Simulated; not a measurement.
Reactions of CH$_{9}$AlSi$_{2}$ (`C[SiH2][SiH2][AlH2]`).

Program: an electronic-structure code. Geometries: PBE0-D4/def2-TZVP. ΔE: electronic, gas phase. CCSD(T)/CBS adds triple-zeta CCSD(T) − MP2 to the extrapolated MP2 energy (def2 sets, frozen cores). This one scheme is used for every species. For Ga, Ge, Se outer-core shells are correlated without core-valence functions, which leaves a few kJ/mol of doubt a bond. Scalar relativity is left out up to krypton. Each species was taken in one conformer, which may not be the lowest. Close contacts that the SMILES don't draw, and that count in the energies: H···Al 2.01 Å in `[AlH2][SiH2][SiH2][SiH3]`.

| reaction | MP2/CBS(def2) (eV) |
| --- | --- |
| `C[SiH2][SiH2][AlH2]` + `BC` → `CB[SiH2][SiH2][AlH2]` + CH₄ | 0.00 |
| `C[SiH2][SiH2][AlH2]` + `F[SiH](Cl)[GeH2][Cl]` → `C[SiH2][SiH]([AlH2])Cl` + `F[SiH](Cl)[GeH3]` | -0.26 |
| `C[SiH2][SiH2][AlH2]` + `C#C[SeH]` → `C[SiH2][SiH2][SeH]` + `C#[C][AlH2]` | -1.76 |
| `C[SiH2][SiH2][AlH2]` → `[SiH3][CH2][AlH][SiH3]` | -0.07 |
| `C[SiH2][SiH2][AlH2]` + SiH₄ → `[AlH2][SiH2][SiH2][SiH3]` + CH₄ | -0.25 |
| `C[SiH2][SiH2][AlH2]` → `[AlH2][SiH2]C[SiH3]` | -0.04 |
| `C[SiH2][SiH2][AlH2]` + `[SiH3][GaH2]` → `[AlH2][SiH2][SiH2][GaH2]` + `C[SiH3]` | -0.19 |
| `C[SiH2][SiH2][AlH2]` + `NB(F)S` → `C[SiH2]B(F)S` + `N[SiH2][AlH2]` | 1.08 |
| `C[SiH2][SiH2][AlH2]` + NH₃ → `N[SiH2][AlH2]` + `C[SiH3]` | -0.27 |
| `C[SiH2][SiH2][AlH2]` + `N[SiH2]F` → `C[SiH2]N[SiH2]F` + `[AlH2][SiH3]` | -0.55 |

Question: Give the CCSD(T)/CBS values in the same order. (An estimate is asked.)

Answer: the program gave: -0.04, -0.24, -1.67, -0.02, -0.29, 0.01, -0.17, 1.08, -0.22, -0.51 eV.

Largest T1 diagnostic: 0.014, for `[AlH2][SiH2][SiH2][GaH2]`.

Wall times of runs on species here (4 to 15 atoms): PBE0-D4/def2-TZVP relaxation (24 runs), 0.85 s to 3.2 min each; PBE0-D4/def2-TZVP vibrational analysis (17 runs), 1.7 s to 5.3 min each. They ran on 2 to 4 threads of various AMD EPYC and Arm Neoverse processors (where recorded). Some hosts were shared, and the program was a development build.
